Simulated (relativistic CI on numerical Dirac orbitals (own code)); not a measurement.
Line list: Forbidden lines, Bh59+

These numbers are calculated, not measured: Dirac-Coulomb-Breit CI, separate exchange-only KLI orbitals for each configuration, QED by a radiative potential, unscaled Slater integrals (own radial code, finite nucleus).

CI space (outside the closed core [Ar] 3d10): 4s2 4p6 4d10 4f2, 4s2 4p6 4d9 4f3, 4s2 4p5 4d10 4f3, 4s2 4p6 4d10 4f 5s, 4s2 4p6 4d10 4f 5p, 4s2 4p6 4d10 5s2, 4s 4p6 4d10 4f3, 4s2 4p6 4d9 4f2 5s, 4s2 4p6 4d10 5s 5p, 4s2 4p6 4d10 4f 5d, 4s2 4p6 4d9 4f2 5p, 4s2 4p6 4d10 4f 5f, 4s2 4p6 4d10 4f 5g, 4s2 4p6 4d10 5p 5d, 4s2 4p5 4d10 4f2 5s, 4s2 4p6 4d10 4f 6s, 4s2 4p6 4d10 4f 6p, 4s2 4p6 4d10 4f 6d, 4s2 4p6 4d10 4f 6f, 4s 4p6 4d10 4f 5s2, 4s2 4p6 4d10 4f 7s, 4s 4p6 4d10 4f2 5s, 4s2 4p6 4d10 4f 7p, 4s2 4p6 4d10 5s 5d, 4s2 4p6 4d9 5s2 5d, 4s2 4p6 4d10 5p2, 4s2 4p6 4d9 5s 5p2, 4p6 4d10 4f4, 4p6 4d9 4f5, 4p5 4d10 4f5, 4p6 4d9 4f4 5s, 4s2 4p6 4d10 5d2, 4s2 4p6 4d9 5s 5d2, 4p6 4d10 4f2 5s2, 4p6 4d9 4f3 5s2, 4p5 4d10 4f3 5s2, 4p6 4d10 4f 5s2 5p. Double excitations out of closed p, d and f shells are left out; levels of such configurations are missing from the list, as are those of other unlisted configurations, and high levels can miss mixing partners. These lack a partner that the ground configuration has and come out too high: 4s2 4p6 4d9 4f2 5p, 4s2 4p5 4d10 4f2 5s.

```tsv
λ vac (Å)	Lower	Upper	Type	A (s⁻¹)	log gf
29.432	4s2 4p6 4d10 4f2 1I_6 [7]	4s2 4p6 4d9 4f3 3K°_8 [167]	M2	9.20e+04	-6.69
30.002	4s2 4p6 4d10 4f2 1I_6 [7]	4s2 4p6 4d9 4f3 3K°_8 [151]	M2	2.52e+05	-6.24
30.261	4s2 4p6 4d10 4f2 1I_6 [7]	4s2 4p6 4d9 4f3 3K°_8 [143]	M2	2.98e+04	-7.16
30.730	4s2 4p6 4d10 4f2 1I_6 [7]	4s2 4p6 4d9 4f3 3K°_8 [125]	M2	6.99e+04	-6.77
253.37	4s2 4p6 4d10 4f2 3P_1 [9]	4s2 4p6 4d10 4f2 1S_0 [13]	M1	9.86e+05	-5.02
276.40	4s2 4p6 4d10 4f2 3F_3 [6]	4s2 4p6 4d10 4f2 1D_2 [12]	M1	1.41e+05	-5.09
290.18	4s2 4p6 4d9 4f3 5L°_8 [33]	4s2 4p6 4d9 4f3 3K°_8 [113]	M1	1.29e+05	-4.56
305.53	4s2 4p6 4d9 4f3 3M°_9 [42]	4s2 4p6 4d9 4f3 3L°_9 [126]	M1	7.65e+04	-4.69
309.94	4s2 4p6 4d10 4f2 3F_2 [2]	4s2 4p6 4d10 4f2 3P_2 [8]	M1	2.52e+05	-4.74
321.16	4s2 4p6 4d10 4f2 3H_5 [4]	4s2 4p6 4d10 4f2 3H_6 [10]	M1	4.75e+05	-4.02
327.64	4s2 4p6 4d10 4f2 3H_4 [1]	4s2 4p6 4d10 4f2 1G_4 [5]	M1	1.49e+05	-4.67
333.47	4s2 4p6 4d9 4f3 3L°_9 [72]	4s2 4p6 4d9 4f3 3M°_10 [156]	M1	1.54e+05	-4.27
334.81	4s2 4p6 4d10 4f2 3P_2 [8]	4s2 4p6 4d10 4f2 1D_2 [12]	M1	3.51e+05	-4.53
336.82	4s2 4p6 4d9 4f3 3M°_10 [47]	4s2 4p6 4d9 4f3 3N°_11 [116]	M1	1.79e+05	-4.16
340.53	4s2 4p6 4d10 4f2 1G_4 [5]	4s2 4p6 4d10 4f2 3F_4 [11]	M1	2.46e+05	-4.42
341.75	4s2 4p6 4d9 4f3 3L°_8 [56]	4s2 4p6 4d9 4f3 3L°_9 [126]	M1	1.21e+05	-4.39
342.56	4s2 4p6 4d9 4f3 3L°_8 [56]	4s2 4p6 4d9 4f3 3K°_8 [125]	M1	1.21e+05	-4.44
344.00	4s2 4p6 4d9 4f3 5K°_7 [37]	4s2 4p6 4d9 4f3 5K°_8 [104]	M1	5.72e+05	-3.76
345.58	4s2 4p6 4d10 4f2 3F_3 [6]	4s2 4p6 4d10 4f2 3F_4 [11]	M1	2.87e+05	-4.33
350.64	4s2 4p6 4d9 4f3 3L°_7 [48]	4s2 4p6 4d9 4f3 3K°_8 [113]	M1	2.45e+05	-4.11
356.25	4s2 4p6 4d10 4f2 3H_4 [1]	4s2 4p6 4d10 4f2 3H_5 [4]	M1	4.54e+05	-4.02
363.04	4s2 4p6 4d9 4f3 5L°_8 [33]	4s2 4p6 4d9 4f3 5L°_9 [96]	M1	6.17e+05	-3.64
378.16	4s2 4p6 4d9 4f3 1L°_8 [63]	4s2 4p6 4d9 4f3 3L°_9 [131]	M1	1.33e+05	-4.27
381.67	4s2 4p6 4d9 4f3 3M°_9 [42]	4s2 4p6 4d9 4f3 5L°_10 [105]	M1	1.56e+05	-4.15
382.38	4s2 4p6 4d10 4f2 3P_1 [9]	4s2 4p6 4d10 4f2 1D_2 [12]	M1	1.04e+05	-4.94
385.31	4s2 4p6 4d10 4f2 3F_2 [2]	4s2 4p6 4d10 4f2 3F_3 [6]	M1	2.91e+05	-4.34
404.27	4s2 4p6 4d9 4f3 3M°_10 [47]	4s2 4p6 4d9 4f3 5L°_10 [105]	M1	1.76e+05	-4.04
414.70	4s2 4p6 4d9 4f3 3L°_7 [18]	4s2 4p6 4d9 4f3 5L°_8 [33]	M1	4.09e+05	-3.75
438.35	4s2 4p6 4d10 4f2 3P_0 [3]	4s2 4p6 4d10 4f2 3P_1 [9]	M1	1.48e+05	-4.89
447.05	4s2 4p6 4d10 4f2 1I_6 [7]	4s2 4p6 4d10 4f2 3H_6 [10]	M1	7.23e+04	-4.55
```

Terms are leading LS components. Brackets give the number of a level in order of energy, since labels repeat. The list gives strong lines, with weight on those to low levels, among the lowest 400 of 7924 levels, so that lines to higher ones, which can be the strongest, are missing. Levels whose partners in the same complex of configurations lie outside the list can be far off, and so can their lines. Rates are taken at the computed energies, electric ones in the length gauge.

At this charge energies of transitions that change n are usually good to better than 1 %, and those within a shell (Δn = 0) to a few per cent.

(1) From the table, what is the radiative lifetime of 4s2 4p6 4d10 4f2 1D_2?

Answers

(1) The listed rates from this level add up to about 5.96e+05 s⁻¹, 100 % of its decay; with all channels τ = 1.67e-06 s.

LS names give the leading component of a level, which can be under half, so a name can repeat, a term be missing and a line seem to break the LS rules.

The calculation behind this needed 10 s on one thread of Arm Neoverse V2. The host was shared with other jobs, which can slow a run.
